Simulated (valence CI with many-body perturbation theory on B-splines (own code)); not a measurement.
Energy levels of Md19+

Calculated by valence CI with perturbative core correlation (CI+MBPT): four valence electrons over a frozen Dirac-Fock core [Xe] 4f14 5d10, a basis of 7 s, 7 p, 7 d, 7 f, 4 g, 2 h functions for each j, with the one-electron correlation potential Σ1 (screened to all orders), the two-electron term Σ2, the three-electron term Σ3, Breit, model QED; selected single and double excitations, second order for the rest, scaled by the run's own slope (own B-spline code, finite nucleus).

No measured spectrum was set against this ion. As an estimate, terms of the open shell hold to a few per cent of their energy, and close levels can change places; configurations with another count of f electrons can be misplaced by thousands of cm⁻¹.

Levels 91 to 135 of 210, with energies above the lowest level, (5f5/2^2 6s^2) J=4. "Leading %" is the weight of the configuration and term that name the level; weights of strongly mixed levels are sums over their largest components and can fall short. In the jj column 3d3/2^4 stands for four electrons in 3d with j = 3/2. Lifetimes count E1, E2, E3, M1 and M2 decay at the calculated energies, and are blank where another channel may lead or the interval is too uncertain; long ones can be off by a factor of two.

```tsv
No.	Configuration	Term	J	E (cm⁻¹)	Leading %	Lifetime	Second component	g	Leading jj
91	5f3 6s	3F°	4	269920	40	2.96 ns	10 % 5f3 6s 1G°	1.141	5f5/2 5f7/2 6s 6p1/2 (32 %)
92	5f2 6s 6p	3G°	5	270620	20	1.09 ns	19 % 5f2 6s 6p 5H°	1.086	5f5/2 5f7/2 6s 6p1/2 (73 %)
93	5f3 6s	3H°	6	271100	47	21.1 ns	30 % 5f3 6s 1I°	1.123	5f7/2^3 6s (68 %)
94	5f3 6s	3G°	4	272610	36	2.08 ns	9 % 5f3 6s 3F°	1.065	5f5/2 5f7/2^2 6s (28 %)
95	5f3 6s	3G°	3	272700	49	4.02 ns	17 % 5f3 6s 3F°	0.931	5f5/2 5f7/2^2 6s (40 %)
96	5f3 6s	1D°	2	272700	32	2.96 ns	21 % 5f3 6s 3P°	1.181	5f7/2^3 6s (78 %)
97	5f2 6s 6p	5F°	1	273680	36	322 ps	35 % 5f2 6s 6p 3D°	0.470	5f5/2^2 6s 6p1/2 (69 %)
98	5f3 6s	3G°	5	273950	63	5.93 ns	13 % 5f3 6s 3H°	1.146	5f5/2 5f7/2^2 6s (60 %)
99	5f2 6s 6p	5F°	2	275170	19	407 ps	18 % 5f2 6s 6p 3D°	1.097	5f5/2^2 6s 6p1/2 (66 %)
100	5f3 6s	3D°	3	275350	26	751 ps	12 % 5f2 6s 6p 5D°	1.214	5f5/2 5f7/2 6s 6p1/2 (40 %)
101	5f3 6s	3F°	4	275500	26	2.10 ns	11 % 5f3 6s 3G°	1.146	5f5/2 5f7/2 6s 6p1/2 (43 %)
102	5f3 6s	3D°	1	276570	43	2.51 ns	30 % 5f3 6s 1P°	0.837	5f7/2^3 6s (74 %)
103	5f3 6s	1F°	3	280000	26	2.90 ns	16 % 5f3 6s 3F°	1.070	5f5/2 5f7/2^2 6s (57 %)
104	5f2 6s 6p	5I°	6	280580	37	553 ps	26 % 5f2 6s 6p 5H°	1.103	5f5/2 5f7/2 6s 6p1/2 (82 %)
105	5f3 6s	1H°	5	280820	42	14.3 ns	34 % 5f3 6s 3G°	1.063	5f7/2^3 6s (80 %)
106	5f3 6s	1G°	4	282320	70	5.72 ns	9 % 5f3 6s 3F°	1.024	5f5/2 5f7/2^2 6s (61 %)
107	5f3 6s	1F°	3	282830	31	1.92 ns	26 % 5f3 6s 3D°	1.124	5f7/2^3 6s (38 %)
108	5f2 6s 6p	5D°	0	283410	62	15.0 ns	31 % 5f2 6s 6p 3P°		5f5/2^2 6s 6p1/2 (84 %)
109	5f3 6s	1D°	2	286220	40	3.21 ns	34 % 5f3 6s 3D°	1.014	5f7/2^3 6s (54 %)
110	5f2 6s 6p	3D°	2	288740	22	1.33 ns	15 % 5f2 6s 6p 5D°	1.221	5f5/2 5f7/2 6s 6p1/2 (77 %)
111	5f2 6s 6p	3I°	5	292350	32	238 ps	18 % 5f2 6s 6p 5G°	1.012	5f5/2 5f7/2 6s 6p1/2 (90 %)
112	5f2 6s 6p	3H°	4	292940	22	333 ps	20 % 5f2 6s 6p 3G°	1.012	5f5/2 5f7/2 6s 6p1/2 (86 %)
113	5f2 6s 6p	5G°	6	294320	35	610 ps	29 % 5f2 6s 6p 3H°	1.176	5f5/2 5f7/2 6s 6p1/2 (64 %)
114	5f2 6s 6p	5D°	1	294410	63	1.16 ns	14 % 5f2 6s 6p 5P°	1.557	5f5/2 5f7/2 6s 6p1/2 (84 %)
115	5f2 6s 6p	3G°	5	295780	29	310 ps	14 % 5f2 6s 6p 5G°	1.137	5f5/2 5f7/2 6s 6p1/2 (93 %)
116	5f2 6s 6p	5D°	4	297060	27	308 ps	18 % 5f2 6s 6p 3F°	1.197	5f5/2 5f7/2 6s 6p1/2 (89 %)
117	5f2 6s 6p	3G°	3	297900	41	268 ps	11 % 5f2 6s 6p 3F°	0.995	5f5/2 5f7/2 6s 6p1/2 (85 %)
118	5f2 6s 6p	5P°	1	300900	34	297 ps	25 % 5f2 6s 6p 3S°	1.912	5f5/2^2 6s 6p1/2 (66 %)
119	5f2 6s 6p	3H°	4	301520	32	283 ps	11 % 5f2 6s 6p 1G°	0.977	5f5/2 5f7/2 6s 6p1/2 (85 %)
120	5f2 6s 6p	3I°	7	302120	39	324 ps	23 % 5f2 6s 6p 5H°	1.154	5f5/2 5f7/2 6s 6p1/2 (67 %)
121	5f2 6s 6p	3G°	3	303160	24	311 ps	10 % 5f2 6s 6p 3F°	1.025	5f5/2 5f7/2 6s 6p1/2 (86 %)
122	5f2 6s 6p	3F°	2	304480	28	352 ps	21 % 5f2 6s 6p 1D°	1.048	5f5/2 5f7/2 6s 6p1/2 (89 %)
123	5f2 6s 6p	3K°	6	306850	40	489 ps	18 % 5f2 6s 6p 5G°	1.033	5f5/2 5f7/2 6s 6p1/2 (64 %)
124	5f2 6s 6p	3F°	4	309470	24	1.07 ns	15 % 5f2 6s 6p 5D°	1.215	5f7/2^2 6s 6p1/2 (75 %)
125	5f3 6s	3F°	2	309920	60	881 ps	12 % 5f2 6s 6p 3F°	0.822	5f5/2 5f7/2^2 6s (45 %)
126	5f3 6s	3F°	3	311110	51	825 ps	9 % 5f3 6s 1F°	1.104	5f5/2 5f7/2^2 6s (36 %)
127	5f3 6s	3F°	4	312860	56	5.64 ns	13 % 5f3 6s 1G°	1.183	5f7/2^3 6s (58 %)
128	5f3 6s	3F°	3	316360	20	387 ps	13 % 5f2 6s 6p 5D°	1.154	5f5/2 5f7/2 6s 6p1/2 (61 %)
129	5f2 6s 6p	3D°	1	316840	49	253 ps	13 % 5f2 6s 6p 3P°	0.928	5f5/2 5f7/2 6s 6p1/2 (70 %)
130	5f3 6s	3F°	2	317200	24	443 ps	16 % 5f2 6s 6p 3F°	1.026	5f5/2 5f7/2 6s 6p1/2 (58 %)
131	5f2 6s 6p	3G°	5	317330	28	273 ps	23 % 5f2 6s 6p 3H°	1.035	5f5/2 5f7/2 6s 6p1/2 (79 %)
132	5f2 6s 6p	3H°	6	319180	45	365 ps	26 % 5f2 6s 6p 3I°	1.088	5f5/2 5f7/2 6s 6p1/2 (59 %)
133	5f2 6s 6p	3P°	0	321420	49	311 ps	33 % 5f2 6s 6p 1S°		5f5/2 5f7/2 6s 6p1/2 (92 %)
134	5f2 6s 6p	5D°	2	322760	34	341 ps	14 % 5f2 6s 6p 3P°	1.303	5f5/2 5f7/2 6s 6p1/2 (77 %)
135	5f3 6s	1F°	3	323490	76	4.47 ns	5 % 5f3 6s 3D°	1.028	5f5/2 5f7/2^2 6s (42 %)
```

Where two levels of one J and parity lie close, their mixing, g and order are uncertain.

Run time: the calculation behind this took 6.8 min of wall time on one thread of Intel Xeon at 2.3 GHz. The host was shared with other jobs, which can slow a run.
